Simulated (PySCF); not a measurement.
C₂H₅NOSi, SMILES C#C[Si@H](N)O. Heavy atoms are numbered as in [CH:1]#[C:2][Si@H:3]([NH2:4])[OH:5]. Hydrogens are named by the atom that carries them.

Coordinates come from a B3LYP-D3(BJ)/def2-SVP optimisation. The structure was generated by enumeration; whether it is a known compound was not checked. One conformer was computed; it need not be the lowest.

All values below come from PBE/def2-TZVP run with PySCF.

ESP charges are fitted to the potential on shells at 1.4 to 2.0 van der Waals radii. Atomic charges (e), one atom of each kind:

```
atom         IAO  Löwdin  meta-Löwdin  Mulliken  ESP fit
---------  -----  ------  -----------  --------  -------
C1 (CH)    -0.19   -0.10        -0.16     -0.18    -0.24
C2         -0.35   -0.18        -0.31     -0.14    -0.30
Si3 (SiH)   1.20    0.02            …      0.48     0.93
N4 (NH2)   -0.86   -0.23            …     -0.57    -1.11
O5 (OH)    -0.77   -0.10            …     -0.47    -0.68
H on C1     0.20    0.13         0.17      0.17     0.27
H on Si3   -0.15   -0.03            …     -0.05    -0.13
H on N4     0.28    0.16         0.25      0.24     0.42
H on O5     0.36    0.18         0.35      0.31     0.43
```

Question: Some entries are withheld; supply them. (An estimate is asked for; the answer gives what the named calculation found.)

Answer: 
- Si3 (SiH), meta-Löwdin: 1.03
- N4 (NH2), meta-Löwdin: -0.73
- O5 (OH), meta-Löwdin: -0.73
- H on Si3, meta-Löwdin: -0.12

Question: Give the Mayer and Wiberg (Löwdin basis) orders of the bonds. (Estimate from the structure and the level; the computed values follow.)

Answer: 
```json
[
 {"bond": "C1–C2", "Mayer": "2.73", "Wiberg": "3.01"},
 {"bond": "C2–Si3", "Mayer": "0.95", "Wiberg": "1.11"},
 {"bond": "Si3–N4", "Mayer": "1.20", "Wiberg": "1.54"},
 {"bond": "Si3–O5", "Mayer": "1.27", "Wiberg": "1.68"}
]
```
